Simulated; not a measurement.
Isolated molecules relaxed with PBE0-D4/def2-TZVP; ΔE leaves out vibrations. CBS: MP2 limit from def2 TZ/QZ plus the TZ coupled-cluster correction, frozen cores. DFT in def2-TZVPP. Elements past krypton have def2 core potentials. For Br, Hf outer-core shells are correlated without core-valence functions, which leaves a few kJ/mol of doubt a bond. Scalar relativity is left out up to krypton. Each species was taken in one conformer, which may not be the lowest.

Consider the redistribution: `C[O][Al]([F])[F]` + `[F][Hf]([F])([Cl])[Br]` → `C[O][Al]([F])[Cl]` + `[F][Hf]([F])([F])[Br]`.

CCSD(T)/CBS gives +0.04 eV.

(1) Another level gave -0.04 eV. Which?
A. ωB97M-V/def2-TZVPP
B. MP2/def2-TZVPP
C. LC-ωPBE/def2-TZVPP
D. BHLYP/def2-TZVPP

Largest T1 diagnostic among the species: 0.014.

Results:

(1) A. ωB97M-V -0.04, BHLYP 0.01, LC-ωPBE -0.10, MP2/def2-TZVPP 0.06 eV.

Leaving LDA and LC-ωPBE aside and taking each functional with its dispersion term where it has one, the values, not all of them listed here, spread over 0.10 eV, from revPBE-D4 to BHLYP-D4. At CCSD(T), def2-SVP lies −0.12 eV from the extrapolated value and def2-TZVPP −0.01 eV.

CCSD(T)/CBS has its own doubt, a few kJ/mol and more with outer-core shells, so smaller differences from it don't rank the levels.

Wall times of runs on species here (5 to 8 atoms): revPBE-D4/def2-TZVPP single point (4 runs), 1.8 to 3.1 s each; PBE0-D4/def2-TZVP vibrational analysis (4 runs), 50 s to 2.8 min each. They ran on 2 to 4 threads of Arm Neoverse V1 or Intel Xeon Platinum 8259CL (where recorded). Some hosts were shared, and the program was a development build.
